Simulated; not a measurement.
The berkelium ion Bk2+, 95 electrons, occupied as [Rn] 5f8.5 7s0.5 (fractional occupations, a model configuration). All-electron calculation, Dirac Kohn-Sham, PBEsol, spin-unpolarised, spherical densities, point nucleus; open shells fill j = l - 1/2 first. Program: a radial shooting solver on a logarithmic mesh with Libxc functionals.

Normalised radial functions P(r) = r R(r) (large component), r in bohr:

```
   r/bohr * 6p1/2, o 6p3/2, + 5f5/2 (the largest magnitude, 0.983, reaches the edge; | marks zero, & curves that meet)
 0.001818                             &*
 0.002134                             &*
 0.002504                             &*
 0.002915                             &*
 0.003421                             &*
 0.003983                             &*
 0.004674                             +o*
 0.005485                             +o*
 0.006385                             +o*
 0.007493                             +o *
 0.008793                             + o*
  0.01024                             + o *
  0.01201                             + o *
   0.0141                             +  o*
  0.01641                             +  o *
  0.01926                             +   o*
   0.0226                             +   o*
  0.02631                             +    &
  0.03088                             +   *o
  0.03623                             +  *o
  0.04218                             |+*o
   0.0495                            *|+o
  0.05809                          *  o +
  0.06762                        *  o |  +
  0.07936                      *  o   |   +
  0.09239                      *o     |    +
   0.1084                       &     |      +
   0.1272                        o *  |        +
   0.1481                           o |*         +
   0.1738                             | o   *      +
    0.204                             |     o  *    +
   0.2375                             |       o *   +
   0.2787                             |      *o  +
    0.327                             *    o +
   0.3807                      *     o|+
   0.4467                *    o +     |
   0.5243               & o           |
   0.6103         +       o *         |
   0.7162    +                o     * |
   0.8405  +                          |o       *
   0.9785  +                          |         o        *
    1.148    +                        |                 o      *
    1.347        +                    |                       o  *
    1.569            +                |                        &
    1.841                +            |                   * o
    2.143                   +         |             *   o
    2.515                      +      |        *   o
    2.951                         +   |    *  o
    3.436                          +  | * o
    4.032                            +|*o
    4.731                            +*o
    5.508                             &
    6.464                             &
    7.585                             &
    8.831                             &
    10.36                             &
```

6p1/2: eigenvalue -49.439 eV, 4 radial nodes at r = 0.0477, 0.142, 0.328, 0.733 bohr, <r> = 1.48 bohr, 90 % of the charge inside 2.13 bohr. 6p3/2: eigenvalue -36.911 eV, 4 radial nodes at r = 0.0583, 0.163, 0.371, 0.831 bohr, <r> = 1.73 bohr, 90 % of the charge inside 2.50 bohr. 5f5/2: eigenvalue -20.763 eV, 1 radial node at r = 0.390 bohr, <r> = 1.18 bohr, 90 % of the charge inside 1.90 bohr.

Timing: the run behind this took 0.24 s on one thread (processor not recorded).
